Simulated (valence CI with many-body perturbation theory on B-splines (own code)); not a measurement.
## Db XCIII: electric-dipole lines

Calculated by configuration interaction combined with many-body perturbation theory (CI+MBPT): three valence electrons over a frozen Dirac-Fock core [Ne], radial functions for each j: 11 s, 11 p, 9 d, 7 f, 5 g, 2 h, 1 i, with the one-electron correlation potential Σ1, the two-electron term Σ2, the three-electron term Σ3, Breit, model QED; selected CI, second order for the rest (own B-spline code, finite nucleus).

No measured spectrum was set against this ion. As an estimate, large intervals hold to a few tenths of a per cent, small ones and those within an open d or f shell to about a per cent.

Lines 101 to 150 of 277 in falling wavelength, among levels below 427.43 Ry, chosen from the strongest by gf and those to the six lowest levels. Wavelengths and rates use the calculated energies. Electric multipoles are in the length gauge, E1 and E2 with the static RPA response of the core. Weak lines are less certain than strong ones. Lines between different terms over intervals too small for the method are left out, as are lines whose strength nearly cancels. Where a level lies close to another of its J and parity, the split of strength between their lines is uncertain. The highest levels of a list are the least certain.

Levels are named by their leading jj configuration (3d3/2^4 stands for four electrons in 3d with j = 3/2), which in mixed levels can hold well under half, so a name can repeat and another be missing. Letters in brackets count levels of one name in rising energy.

| λ vac (nm) | Upper | Lower | A (s⁻¹) | log gf | Branch % |
| --- | --- | --- | --- | --- | --- |
| 1.316 | (3p1/2^2 3d3/2) J=3/2 | (3s^2 3p3/2) J=3/2 | 2.14e+08 | -4.65 | 0.1 |
| 0.6870 | (3s^2 3p3/2) J=3/2 | (3s 3p1/2^2) J=1/2 | 3.56e+10 | -3.00 | 44.5 |
| 0.5253 | (3s 3p1/2 3p3/2) J=3/2 [a] | (3s^2 3p1/2) J=1/2 | 5.50e+11 | -2.04 | 92.5 |
| 0.5251 | (3p1/2 3p3/2 3d3/2) J=3/2 [a] | (3s 3p1/2 3d3/2) J=1/2 | 3.80e+12 | -1.20 | 6.9 |
| 0.5249 | (3s 3p3/2 3d3/2) J=5/2 [b] | (3s^2 3d3/2) J=3/2 | 5.89e+12 | -0.84 | 5.5 |
| 0.5234 | (3p1/2 3p3/2 3d5/2) J=7/2 | (3s 3p1/2 3d5/2) J=5/2 [b] | 3.40e+12 | -0.95 | 7.3 |
| 0.5234 | (3s 3p3/2 3d5/2) J=5/2 [a] | (3s^2 3d5/2) J=5/2 | 1.13e+13 | -0.56 | 81.7 |
| 0.5216 | (3p1/2 3p3/2^2) J=3/2 | (3s 3p1/2 3p3/2) J=1/2 | 2.68e+13 | -0.36 | 46.9 |
| 0.5215 | (3s 3p3/2^2) J=5/2 | (3s^2 3p3/2) J=3/2 | 2.20e+13 | -0.27 | 99.3 |
| 0.5209 | (3s 3p3/2 3d5/2) J=7/2 [a] | (3s^2 3d5/2) J=5/2 | 1.49e+12 | -1.32 | 34.9 |
| 0.5206 | (3s 3p1/2 3d3/2) J=3/2 [a] | (3s 3p1/2^2) J=1/2 | 7.90e+10 | -2.89 | 68.7 |
| 0.5205 | (3p1/2 3p3/2 3d5/2) J=3/2 [a] | (3s 3p1/2 3d5/2) J=3/2 | 2.30e+13 | -0.43 | 60.6 |
| 0.5201 | (3p1/2 3p3/2 3d3/2) J=5/2 [b] | (3s 3p1/2 3d3/2) J=3/2 [b] | 3.00e+13 | -0.14 | 34.5 |
| 0.5198 | (3s 3p3/2 3d3/2) J=5/2 [a] | (3s 3p1/2 3p3/2) J=3/2 [b] | 1.23e+13 | -0.53 | 49.8 |
| 0.5198 | (3p1/2 3p3/2 3d5/2) J=7/2 | (3s 3p1/2 3d5/2) J=7/2 | 5.33e+12 | -0.76 | 11.4 |
| 0.5197 | (3p1/2 3p3/2 3d5/2) J=3/2 [a] | (3s 3p1/2 3d5/2) J=5/2 [b] | 2.74e+12 | -1.35 | 7.2 |
| 0.5191 | (3p1/2 3p3/2 3d5/2) J=5/2 [a] | (3s 3p1/2 3d5/2) J=5/2 [b] | 1.44e+13 | -0.46 | 62.8 |
| 0.5190 | (3s 3p3/2 3d5/2) J=3/2 [a] | (3s^2 3d5/2) J=5/2 | 7.42e+12 | -0.92 | 71.4 |
| 0.5187 | (3p1/2 3p3/2 3d5/2) J=9/2 | (3s 3p1/2 3d5/2) J=7/2 | 1.70e+13 | -0.16 | 97.7 |
| 0.5185 | (3p1/2 3d3/2^2) J=5/2 | (3p1/2^2 3d3/2) J=3/2 | 1.57e+13 | -0.42 | 98.4 |
| 0.5182 | (3p1/2 3p3/2 3d3/2) J=5/2 [a] | (3s 3p1/2 3d3/2) J=5/2 | 8.02e+12 | -0.71 | 26.2 |
| 0.5175 | (3s 3p3/2 3d3/2) J=3/2 [a] | (3s 3p1/2 3p3/2) J=1/2 | 4.82e+12 | -1.11 | 4.2 |
| 0.5159 | (3p1/2 3p3/2^2) J=3/2 | (3s 3p1/2 3p3/2) J=3/2 [b] | 5.94e+12 | -1.02 | 10.4 |
| 0.5157 | (3s 3p3/2 3d3/2) J=3/2 [b] | (3s^2 3d3/2) J=3/2 | 2.37e+13 | -0.42 | 15.3 |
| 0.5155 | (3p1/2 3p3/2 3d5/2) J=5/2 [a] | (3s 3p1/2 3d5/2) J=7/2 | 4.01e+12 | -1.02 | 17.4 |
| 0.5152 | (3s 3p3/2 3d3/2) J=5/2 [a] | (3s 3p1/2 3p3/2) J=5/2 | 1.55e+12 | -1.43 | 6.3 |
| 0.5150 | (3p1/2 3p3/2 3d5/2) J=5/2 [b] | (3s 3p1/2 3d5/2) J=3/2 | 1.28e+13 | -0.52 | 25.0 |
| 0.5148 | (3p1/2 3p3/2 3d3/2) J=3/2 [a] | (3s 3p1/2 3d3/2) J=5/2 | 1.63e+13 | -0.59 | 29.6 |
| 0.5145 | (3p1/2 3p3/2 3d3/2) J=1/2 [a] | (3p1/2^2 3p3/2) J=3/2 | 6.06e+12 | -1.32 | 8.8 |
| 0.5143 | (3p1/2 3p3/2 3d5/2) J=7/2 | (3s 3p1/2 3d5/2) J=5/2 [a] | 3.76e+13 | 0.08 | 80.5 |
| 0.5142 | (3p1/2 3p3/2 3d5/2) J=5/2 [b] | (3s 3p1/2 3d5/2) J=5/2 [b] | 7.51e+12 | -0.75 | 14.7 |
| 0.5141 | (3s 3p1/2 3p3/2) J=3/2 [b] | (3s^2 3p1/2) J=1/2 | 9.32e+12 | -0.83 | 99.2 |
| 0.5137 | (3s 3p3/2 3d5/2) J=7/2 [b] | (3s^2 3d5/2) J=5/2 | 8.35e+13 | 0.42 | 98.2 |
| 0.5135 | (3p1/2 3p3/2 3d3/2) J=1/2 [b] | (3s 3p1/2 3d3/2) J=1/2 | 1.12e+13 | -1.05 | 17.3 |
| 0.5128 | (3s 3p3/2 3d3/2) J=1/2 [a] | (3s 3p1/2 3p3/2) J=3/2 [b] | 3.52e+11 | -2.56 | 0.7 |
| 0.5127 | (3p1/2^2 3p3/2) J=3/2 | (3s 3p1/2^2) J=1/2 | 5.08e+12 | -1.10 | 95.2 |
| 0.5127 | (3s 3d3/2 3d5/2) J=5/2 [a] | (3s 3p1/2 3d5/2) J=3/2 | 1.90e+12 | -1.35 | 3.0 |
| 0.5125 | (3p1/2 3p3/2 3d5/2) J=1/2 | (3s 3p1/2 3d5/2) J=3/2 | 8.38e+12 | -1.18 | 72.4 |
| 0.5122 | (3s 3p3/2 3d3/2) J=5/2 [c] | (3s^2 3d3/2) J=3/2 | 1.53e+14 | 0.56 | 81.4 |
| 0.5120 | (3p1/2 3p3/2 3d3/2) J=7/2 | (3s 3p1/2 3d3/2) J=5/2 | 6.21e+13 | 0.29 | 99.4 |
| 0.5119 | (3s 3p3/2 3d3/2) J=3/2 [a] | (3s 3p1/2 3p3/2) J=3/2 [b] | 7.77e+12 | -0.91 | 6.8 |
| 0.5119 | (3s 3d3/2 3d5/2) J=5/2 [a] | (3s 3p1/2 3d5/2) J=5/2 [b] | 1.83e+12 | -1.36 | 2.9 |
| 0.5114 | (3p1/2 3p3/2^2) J=3/2 | (3s 3p1/2 3p3/2) J=5/2 | 1.61e+13 | -0.60 | 28.2 |
| 0.5113 | (3p1/2 3p3/2 3d3/2) J=5/2 [a] | (3s 3p1/2 3d3/2) J=3/2 [a] | 2.21e+13 | -0.28 | 72.2 |
| 0.5107 | (3p1/2 3p3/2 3d5/2) J=3/2 [a] | (3s 3p1/2 3d5/2) J=5/2 [a] | 1.03e+13 | -0.79 | 27.2 |
| 0.5107 | (3p1/2 3p3/2 3d5/2) J=5/2 [b] | (3s 3p1/2 3d5/2) J=7/2 | 1.35e+13 | -0.50 | 26.3 |
| 0.5104 | (3s 3d3/2 3d5/2) J=3/2 [a] | (3s 3p1/2 3d5/2) J=3/2 | 4.44e+12 | -1.16 | 10.8 |
| 0.5096 | (3p1/2 3p3/2 3d5/2) J=3/2 [b] | (3s 3p1/2 3d5/2) J=5/2 [b] | 1.68e+13 | -0.58 | 27.4 |
| 0.5096 | (3p1/2 3p3/2^2) J=1/2 | (3s 3p1/2 3p3/2) J=3/2 [b] | 6.89e+13 | -0.27 | 95.8 |
| 0.5095 | (3s 3d3/2 3d5/2) J=3/2 [a] | (3s 3p1/2 3d5/2) J=5/2 [b] | 1.21e+13 | -0.72 | 29.6 |

The calculation behind this took 76 s of wall time on one thread of Arm Neoverse V2. The host was shared, so the time is rough.
